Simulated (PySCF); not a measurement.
Nonlinear optical response: 2-furaldehyde (c1(C=O)ccco1, C5H4O2)

Molfile (atoms numbered from 1):
```
C5H4O2
     RDKit          3D

 11 11  0  0  0  0  0  0  0  0999 V2000
   -2.9610    1.0529    0.3111 O   0  0  0  0  0  0  0  0  0  0  0  0
   -2.2954    0.0673    0.1024 C   0  0  0  0  0  0  0  0  0  0  0  0
   -0.8412    0.0754    0.0187 C   0  0  0  0  0  0  0  0  0  0  0  0
    0.0857    1.0818    0.1365 C   0  0  0  0  0  0  0  0  0  0  0  0
    1.3548    0.4712   -0.0410 C   0  0  0  0  0  0  0  0  0  0  0  0
    1.1012   -0.8585   -0.2530 C   0  0  0  0  0  0  0  0  0  0  0  0
   -0.2132   -1.1040   -0.2187 O   0  0  0  0  0  0  0  0  0  0  0  0
   -2.7517   -0.9439   -0.0447 H   0  0  0  0  0  0  0  0  0  0  0  0
   -0.1442    2.1274    0.3279 H   0  0  0  0  0  0  0  0  0  0  0  0
    2.3326    0.9470   -0.0166 H   0  0  0  0  0  0  0  0  0  0  0  0
    1.7474   -1.7139   -0.4360 H   0  0  0  0  0  0  0  0  0  0  0  0
  1  2  2  0
  2  3  1  0
  3  4  2  0
  4  5  1  0
  5  6  2  0
  6  7  1  0
  7  3  1  0
  2  8  1  0
  4  9  1  0
  5 10  1  0
  6 11  1  0
M  END
```

Method: quadratic response CAM-B3LYP/def2-TZVPD first hyperpolarisability, Taylor convention, gas phase (PySCF). Geometry: PBE0-D3(BJ)/def2-SVP.

Question: What is the first hyperpolarisability, and how does it disperse?

Answer: In 10⁻³⁰ esu, Taylor convention; the vector part is βᵢ = ⅓ Σⱼ (βᵢⱼⱼ + βⱼᵢⱼ + βⱼⱼᵢ); β∥ is 3/5 of the vector part along the dipole, the dipole points from − to +:
| process | λ (nm) | β vector norm | β∥ | β HRS | depolarisation ratio |
| --- | --- | --- | --- | --- | --- |
| static β(0;0,0) | ∞ | 2.91 | 1.56 | 1.38 | 3.47 |
| second harmonic β(−2ω;ω,ω) | 1907 | 3.26 | 1.77 | 1.54 | 3.57 |
| Pockels β(−ω;ω,0) | 1907 | 3.02 | 1.63 | – | – |
| second harmonic β(−2ω;ω,ω) | 1064 | 4.29 | 2.35 | 1.98 | 3.78 |
| Pockels β(−ω;ω,0) | 1064 | 3.29 | 1.78 | – | – |

Question: Which lowest excitations, dipole and polarisabilities go with it?

Answer: S1 3.92 eV (f = 0.000); S2 5.00 eV (f = 0.359); S3 6.18 eV (f = 0.018); dipole 3.63 D; isotropic α 66.9 au static, 67.2 au at 1907 nm, 67.9 au at 1064 nm, 68.2 au at 953.5 nm, 71.7 au at 532 nm.

The PySCF run behind this (11 atoms in its input) took 70 s on one thread of Arm Neoverse V2, with a peak memory of 1.1 GiB. The host was shared with other jobs.
